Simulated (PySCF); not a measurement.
Compound: C4H5N2O (charge -1).
Bonds: C1–O2, O2–C3, C3–C4 (aromatic), C4–N5 (aromatic), N5–N6 (aromatic), N6–C7 (aromatic), C3–C7 (aromatic). Hydrogens: H8, H9, H10 on C1; H11 on C4; H12 on C7.

Structure optimised with GFN2-xTB, isolated species.

Problem. Give the optimised bond lengths and angles.

Solution. 
```
                bond  length (Å)     order
               C1–O2       1.387    single
               O2–C3       1.414    single
        C3–C4, C3–C7       1.391  aromatic
        C4–N5, N6–C7       1.338  aromatic
               N5–N6       1.335  aromatic
C1–H8, C1–H9, C1–H10       1.099    single
      C4–H11, C7–H12       1.080    single
```

Bonds in one row agree within 0.01 Å and their mean is given. Orders are formal, as drawn. A selection of angles:
```
    angle  degrees
 O2–C1–H8    107.1
 O2–C1–H9    112.0
 H8–C1–H9    108.9
H9–C1–H10    107.9
 C1–O2–C3    113.6
 O2–C3–C4    125.7
 O2–C3–C7    130.7
 C4–C3–C7    103.6
 C3–C4–N5    109.6
C3–C4–H11    128.7
N5–C4–H11    121.7
 C4–N5–N6    108.6
```

Torsions: C1–O2–C3–C4 177° (antiperiplanar). The mirror-image conformer, all signs reversed, is as good.

C3 (aromatic carbon bearing oxygen) is planar (angles 130.7°, 125.7° and 103.6°, sum 360.0°, 0.00 Å off the plane of its three neighbours). N5 (nitrogen bonded to C and N) is bent (angle 108.6°). Of the pairs four or more bonds apart, C1···H12 is among the closest relative to their van der Waals radii: 2.83 Å, 98 % of the sum of Bondi's values. The 5-membered ring C3–C4–N5–N6–C7 has internal angles of 103.6° to 109.6°; it is planar, 0.00 Å rms from its mean plane, widest ring torsion 0°. The 2 C–O bonds span 1.387 Å (C1–O2, drawn single) to 1.414 Å (O2–C3, drawn single), a spread of 0.027 Å. O2 (aryl ether oxygen) is bent (angle 113.6°). C4 (aromatic CH next to a ring nitrogen) is planar (angles 128.7°, 121.7° and 109.6°, sum 360.0°, 0.00 Å off the plane of its three neighbours).

Point group: near Cs, missed by 0.09 Å at most; the miss may be what the optimiser left on a soft mode. No frequency check.

The numbers are calculated, not measured.

Cost: the PBE0/pcSseg-1 NMR shielding run behind this (12 atoms in its input) took 18 s on one thread of Intel Xeon Platinum 8488C, with a peak memory of 0.71 GiB. The host was shared, so the time is rough.
